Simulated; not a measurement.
Mt, 109 electrons, occupied as [Rn] 5f14 6d7 7s2 (a chosen configuration; the ground configuration is not known).

All-electron calculation, scalar-relativistic Kohn-Sham, LDA (Slater exchange, Perdew-Wang correlation), spin-polarised, spherical densities, finite nucleus; open shells are filled with parallel spins first (spin-orbit coupling, left out, can overturn this in heavy ions); Fermi nuclear charge, rms radius 6.02 fm (estimated from 0.836 A^(1/3) + 0.57 fm); hard spherical wall at 2 bohr. Program: a radial shooting solver on a logarithmic mesh with Libxc functionals.

Energy parts (Ry):
total: -87092.8656
kinetic: 112838.5364
electron-nucleus: -230606.7113
Hartree: 31941.6385
exchange-correlation: -1266.3292

Orbitals (lengths in bohr, moments of r in powers of bohr; <r^-3> diverges for s and p1/2):
| orbital | occ. | eigenvalue (Ry) | <r^2> | <r^-3> |
|---|---|---|---|---|
| 1s up | 1 | -13101.39 | 0.0001550 | - |
| 1s down | 1 | -13101.39 | 0.0001550 | - |
| 2s up | 1 | -2626.177 | 0.002262 | - |
| 2s down | 1 | -2626.159 | 0.002262 | - |
| 2p up | 3 | -2011.094 | 0.002287 | 101700 |
| 2p down | 3 | -2011.078 | 0.002287 | 101700 |
| 3s up | 1 | -693.5930 | 0.01466 | - |
| 3s down | 1 | -693.5834 | 0.01466 | - |
| 3p up | 3 | -528.8033 | 0.01722 | 26440 |
| 3p down | 3 | -528.7935 | 0.01722 | 26440 |
| 3d up | 5 | -422.5273 | 0.01465 | 2418 |
| 3d down | 5 | -422.5134 | 0.01465 | 2418 |
| 4s up | 1 | -190.2982 | 0.06569 | - |
| 4s down | 1 | -190.2821 | 0.06569 | - |
| 4p up | 3 | -136.9274 | 0.08192 | 7569 |
| 4p down | 3 | -136.9118 | 0.08192 | 7569 |
| 4d up | 5 | -96.50228 | 0.08838 | 649.9 |
| 4d down | 5 | -96.48452 | 0.08838 | 649.9 |
| 4f up | 7 | -58.05672 | 0.08068 | 152.2 |
| 4f down | 7 | -58.03966 | 0.08067 | 152.2 |
| 5s up | 1 | -43.55746 | 0.2572 | - |
| 5s down | 1 | -43.52267 | 0.2572 | - |
| 5p up | 3 | -25.99123 | 0.3441 | 2100 |
| 5p down | 3 | -25.95813 | 0.3441 | 2099 |
| 5d up | 5 | -11.60395 | 0.4546 | 154.7 |
| 5d down | 5 | -11.56845 | 0.4539 | 154.8 |
| 6s up | 1 | -3.58837 | 1.103 | - |
| 6s down | 1 | -3.48768 | 1.098 | - |
| 6p up | 3 | 0.99957 | 1.425 | 447.7 |
| 6p down | 3 | 1.13612 | 1.421 | 452.0 |
| 5f up | 7 | 1.42953 | 0.7237 | 23.58 |
| 5f down | 7 | 1.48812 | 0.7179 | 23.76 |
| 6d up | 5 | 5.55812 | 1.660 | 41.05 |
| 6d down | 2 | 5.70921 | 1.659 | 41.13 |
| 7s up | 1 | 9.47312 | 1.783 | - |
| 7s down | 1 | 9.59143 | 1.787 | - |
| 6f up | 0 | 11.08492 | 1.712 | 14.33 |
| 6f down | 0 | 11.22277 | 1.716 | 14.19 |
| 7p up | 0 | 14.33190 | 1.727 | 675.2 |
| 7p down | 0 | 14.43701 | 1.730 | 674.6 |
| 7d up | 0 | 19.92576 | 1.658 | 75.56 |
| 7d down | 0 | 20.02842 | 1.659 | 75.65 |

The highest occupied level is 7s down at 130.50 eV. The pressure on the wall is 32300 GPa. The electron density at the nucleus is 3.061e+07 e/bohr^3 (large components only). The density falls to 0.001 e/bohr^3 at r = 1.98 bohr. The spin density at the nucleus is -69.8 e/bohr^3 (1s -3.1, 2s -14.0, 3s 3.6, 4s 6.1, 5s -1.3, 6s -105.4, 7s 44.2).

The calculation behind this needed 0.34 s of wall time on one thread (processor not recorded).
